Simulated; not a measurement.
Task: Name a neutral molecule of Al, C and H with HOMO–LUMO gap (ωB97M-V/def2-TZVPP) between 9.95 and 10.25 eV and HOMO–LUMO gap (PBE/def2-TZVPP) between 4.10 and 4.40 eV (PBE0-D4/def2-TZVP geometry).

Result: `C/C=[CH]/[AlH2]` (10.07 eV, 4.33 eV); `C=[C](C)[AlH2]` (9.97 eV, 4.18 eV); `CC/C=[CH]/[AlH2]` (10.06 eV, 4.32 eV); `C=[C](C)[AlH][CH3]` (10.23 eV, 4.29 eV). Other molecules can fit too; these were computed, each in one conformer that needn't be the lowest.

Wall-clock times of runs on species here: PBE0-D4/def2-TZVP vibrational analysis (2 runs), 2.5 min each. They ran on 2 threads of Arm Neoverse V2. Shared hosts; development build.
